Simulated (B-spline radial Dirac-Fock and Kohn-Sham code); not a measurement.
## Core and valence levels of Es⁶⁷⁺

System: einsteinium as Es⁶⁷⁺, configuration [Ar] 3d10 4s2 4p2; nuclear rms radius 5.8505 fm (A = 252).

Input file task.json (cfg lists n, l and occupation; rrms is the nuclear radius in fm):

```json
{"items": [{
  "Z": 99,
  "q": 67,
  "cfg": [[1, 0, 2], [2, 0, 2], [2, 1, 6], [3, 0, 2], [3, 1, 6], [3, 2, 10], [4, 0, 2], [4, 1, 2]],
  "A": 252,
  "rrms": 5.8505,
  "do": ["binding"]
}]}
```

Run with: `python xray_run.py task.json out`

These are calculated numbers from a radial B-spline solver; the model is Dirac-Fock energy differences between relaxed states, corrected for Breit and QED terms. Correlation and solid-state effects are left out. Energies are counted from the vacuum level.

All terms are in eV, carry their sign (relaxation lowers the binding energy) and add up to the binding energy; ⟨r⟩ is the mean radius of the orbital in the initial state.

| subshell | −ε (Koopmans) | relaxation | Breit | self-energy | vacuum polarisation | binding energy | ⟨r⟩ (bohr) |
| --- | --- | --- | --- | --- | --- | --- | --- |
| K (1s) | 143862.0 | -65.36 | -622.06 | -463.67 | 129.70 | 142840.6 | 0.012 |
| L1 (2s) | 31324.0 | -23.87 | -81.96 | -80.34 | 21.95 | 31159.8 | 0.050 |
| L2 (2p1/2) | 30420.5 | -29.59 | -134.45 | -10.40 | 3.41 | 30249.5 | 0.040 |
| L3 (2p3/2) | 24842.9 | -22.82 | -67.87 | -7.67 | -0.61 | 24743.9 | 0.051 |
| M1 (3s) | 11160.9 | -4.59 | -18.83 | -19.64 | 5.40 | ? | 0.129 |
| M2 (3p1/2) | 10759.3 | -5.69 | -30.36 | -3.16 | 0.94 | 10721.0 | 0.121 |
| M3 (3p3/2) | 9382.3 | -4.05 | -14.96 | -2.31 | -0.19 | 9360.8 | 0.139 |
| M4 (3d3/2) | 8789.8 | -5.79 | -13.73 | 1.01 | -0.22 | 8771.1 | 0.119 |
| M5 (3d5/2) | 8521.1 | -5.12 | -9.49 | 0.36 | -0.20 | 8506.6 | 0.125 |
| N1 (4s) | 5443.7 | -0.51 | -6.55 | -6.72 | 1.85 | 5431.8 | 0.257 |
| N2,3 (4p) | 4957.9 | -0.47 | -6.72 | -0.91 | 0.07 | 4949.8 | 0.277 |

Q: Which binding energy belongs in the row of M1 (3s)?

A: 11123.2 eV, the sum of the terms in that row (to rounding).

For the deepest level, K (1s), the Breit terms make up -0.435 % of the binding energy, QED -0.234 % and orbital relaxation -0.046 %.

Going to the tabulated ground configuration of the next ion removes an electron from N2,3 (4p), computed at 4949.8 eV. NIST lists 5260 ± 40 eV as the ionisation energy of this species (theoretical), +310.17 eV from the computed value. Where a p, d or f shell is open in either ion the computed value averages over both j values and all terms, while the table refers to the lowest levels; that difference holds spin-orbit splitting (largest in heavy or highly charged ions), term energies where several electrons share open shells, and correlation, and it can reach 10 % or more.
